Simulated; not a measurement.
**A rate constant, worked out**

An elementary step of SiN2H5Br, closed shell (SiN₂H₅Br ([NH2][Si]([NH3])[Br]) → SiN₂H₅ ([NH2][Si][NH3]) + Br; Si–Br broken or loosened, none formed or tightened). The start structure is the reactant molecule, and the electronic barrier above it is 0.996 eV by CCSD(T) at an estimated basis limit (MP2 extrapolated from triple and quadruple zeta, plus CCSD(T) − MP2 in triple zeta). Computed with an electronic-structure code (basis: def2-TZVPP and def2-QZVPP); correlated methods freeze the cores. Filled d shells of the heavier atoms are correlated. The def2 sets are not built for correlating such inner shells, so the correlated values are less sure here. Extrapolation: Hartree–Fock as exp(−7.88 √X), correlation as X^−2.97. Harmonic wavenumbers at PBE0-D4/def2-TZVP, in cm⁻¹:

Start: 107, 153, 176, 244, 305, 331, 372, 458, 668, 703, 781, 839, 1240, 1575, 1626, 1636, 3455, 3565, 3583, 3602, 3669.

Saddle: 119i, 78, 268, 318, 353, 454, 551, 578, 746, 771, 850, 936, 1303, 1497, 1561, 1593, 1706, 3502, 3529, 3595, 3658.

Question: Work out the transition-state-theory rate constant at 700 K from these numbers alone (harmonic vibrations; rotation, path degeneracy and anharmonicity left out), and the Wigner tunnelling factor. Use 1 cm⁻¹ = 1.2398 × 10⁻⁴ eV and k_B = 8.617 × 10⁻⁵ eV/K.

Answer: Zero-point energies, half the sums: start 29088/2 cm⁻¹ = 1.8032 eV; saddle, real modes only, 27847/2 cm⁻¹ = 1.7263 eV.
Barrier with zero-point energy: 0.996 + 1.7263 − 1.8032 = 0.9191 eV.
k_BT = 0.06032 eV, so the barrier is 15.24 k_BT.
Vibrational partition functions from the zero-point level, ln q = −Σ ln(1 − exp(−hν/k_BT)): start 8.824, saddle 6.470.
k = (k_BT/h) exp(ln q‡ − ln q) exp(−E0/k_BT), with log₁₀(k_BT/h in s⁻¹) = 13.16: log₁₀ k = 13.16 + (-2.354 − 15.24)/2.3026 = 5.52, so k ≈ 3 × 10^(5) s⁻¹.
Wigner factor: 1 + (hν‡/k_BT)²/24 = 1 + (0.24)²/24 = 1.00. A change of 1 kcal/mol (0.043 eV) in the barrier would change k by a factor of 2.1 at this temperature.

The T1 diagnostic stays at or below 0.013.

Labels in which every atom is bracketed show which atoms are joined, not bond orders.

For scale, one of the runs: CCSD(T)/def2-TZVPP, 222 basis functions, launched by `dft run in.yaml --threads 4 --pin off --events-out ev --progress --plain --max-ram 9574MiB`. Time: 2.5 min of wall clock on 4 CPU threads of an Arm Neoverse V1; the host was shared. Peak host memory: 3.5 GiB.
